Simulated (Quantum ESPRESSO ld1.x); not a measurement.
The numbers below are computed, except where a source is named.
All-electron atom: U18+ in [Xe] 4f14 5d6.

Level of theory: scalar-relativistic Kohn-Sham, LDA (Slater exchange, Perdew-Zunger correlation), spin-polarised, spherical densities, point nucleus; open shells are filled with parallel spins first (ld1.x of Quantum ESPRESSO 7.5).

Energy parts (Ry):
| part | energy |
|---|---|
| total | -55719.491 |
| kinetic | 65635.349 |
| electron-nucleus | -139197.231 |
| Hartree | 18730.835 |
| exchange-correlation | -888.444 |

Orbitals (lengths in bohr, moments of r in powers of bohr; <r^-3> diverges for s and p1/2):
[
 {"orbital": "1s up", "occ.": "1", "eigenvalue (Ry)": "-8554.64", "<r^4>": "1.955e-07", "<r^2>": "0.0002615", "<r^-3>": "-"},
 {"orbital": "1s down", "occ.": "1", "eigenvalue (Ry)": "-8554.64", "<r^4>": "1.955e-07", "<r^2>": "0.0002615", "<r^-3>": "-"},
 {"orbital": "2s up", "occ.": "1", "eigenvalue (Ry)": "-1621.45", "<r^4>": "0.00002678", "<r^2>": "0.003908", "<r^-3>": "-"},
 {"orbital": "2s down", "occ.": "1", "eigenvalue (Ry)": "-1621.38", "<r^4>": "0.00002678", "<r^2>": "0.003908", "<r^-3>": "-"},
 {"orbital": "2p up", "occ.": "3", "eigenvalue (Ry)": "-1351.25", "<r^4>": "0.00002442", "<r^2>": "0.003498", "<r^-3>": "47500"},
 {"orbital": "2p down", "occ.": "3", "eigenvalue (Ry)": "-1351.19", "<r^4>": "0.00002442", "<r^2>": "0.003497", "<r^-3>": "47510"},
 {"orbital": "3s up", "occ.": "1", "eigenvalue (Ry)": "-429.151", "<r^4>": "0.0009449", "<r^2>": "0.02503", "<r^-3>": "-"},
 {"orbital": "3s down", "occ.": "1", "eigenvalue (Ry)": "-429.112", "<r^4>": "0.0009448", "<r^2>": "0.02503", "<r^-3>": "-"},
 {"orbital": "3p up", "occ.": "3", "eigenvalue (Ry)": "-354.183", "<r^4>": "0.001128", "<r^2>": "0.02686", "<r^-3>": "11530"},
 {"orbital": "3p down", "occ.": "3", "eigenvalue (Ry)": "-354.142", "<r^4>": "0.001128", "<r^2>": "0.02685", "<r^-3>": "11530"},
 {"orbital": "3d up", "occ.": "5", "eigenvalue (Ry)": "-289.343", "<r^4>": "0.0008695", "<r^2>": "0.02235", "<r^-3>": "1282"},
 {"orbital": "3d down", "occ.": "5", "eigenvalue (Ry)": "-289.286", "<r^4>": "0.0008695", "<r^2>": "0.02235", "<r^-3>": "1282"},
 {"orbital": "4s up", "occ.": "1", "eigenvalue (Ry)": "-128.663", "<r^4>": "0.01900", "<r^2>": "0.1153", "<r^-3>": "-"},
 {"orbital": "4s down", "occ.": "1", "eigenvalue (Ry)": "-128.593", "<r^4>": "0.01898", "<r^2>": "0.1153", "<r^-3>": "-"},
 {"orbital": "4p up", "occ.": "3", "eigenvalue (Ry)": "-104.120", "<r^4>": "0.02633", "<r^2>": "0.1345", "<r^-3>": "3049"},
 {"orbital": "4p down", "occ.": "3", "eigenvalue (Ry)": "-104.049", "<r^4>": "0.02628", "<r^2>": "0.1344", "<r^-3>": "3049"},
 {"orbital": "4d up", "occ.": "5", "eigenvalue (Ry)": "-79.5206", "<r^4>": "0.03280", "<r^2>": "0.1462", "<r^-3>": "309.6"},
 {"orbital": "4d down", "occ.": "5", "eigenvalue (Ry)": "-79.4383", "<r^4>": "0.03267", "<r^2>": "0.1460", "<r^-3>": "309.8"},
 {"orbital": "4f up", "occ.": "7", "eigenvalue (Ry)": "-53.4605", "<r^4>": "0.03658", "<r^2>": "0.1441", "<r^-3>": "69.56"},
 {"orbital": "4f down", "occ.": "7", "eigenvalue (Ry)": "-53.3734", "<r^4>": "0.03624", "<r^2>": "0.1437", "<r^-3>": "69.69"},
 {"orbital": "5s up", "occ.": "1", "eigenvalue (Ry)": "-47.8269", "<r^4>": "0.3064", "<r^2>": "0.4717", "<r^-3>": "-"},
 {"orbital": "5s down", "occ.": "1", "eigenvalue (Ry)": "-47.5241", "<r^4>": "0.3046", "<r^2>": "0.4700", "<r^-3>": "-"},
 {"orbital": "5p up", "occ.": "3", "eigenvalue (Ry)": "-39.8302", "<r^4>": "0.4635", "<r^2>": "0.5783", "<r^-3>": "798.5"},
 {"orbital": "5p down", "occ.": "3", "eigenvalue (Ry)": "-39.4936", "<r^4>": "0.4626", "<r^2>": "0.5772", "<r^-3>": "803.2"},
 {"orbital": "5d up", "occ.": "5", "eigenvalue (Ry)": "-31.2178", "<r^4>": "0.7432", "<r^2>": "0.7254", "<r^-3>": "73.72"},
 {"orbital": "5d down", "occ.": "1", "eigenvalue (Ry)": "-30.8707", "<r^4>": "0.7475", "<r^2>": "0.7265", "<r^-3>": "73.84"}
]

The highest occupied level is 5d down at -420.02 eV. For comparison, the ionisation energy in NIST's Atomic Spectra Database is 431 eV (theoretical). In exact Kohn-Sham theory the highest level is minus the ionisation energy; the functional's error, spin-orbit coupling or QED terms that a run lacks, the filling of open shells and the uncertainty of a tabulated value can all part the two. Spin moment in Bohr magnetons: 4.

Beside tabulated values, note that scalar-relativistic runs lack spin-orbit coupling.

Time and hardware: the run behind this took 0.85 s of wall time on one thread (processor not recorded).
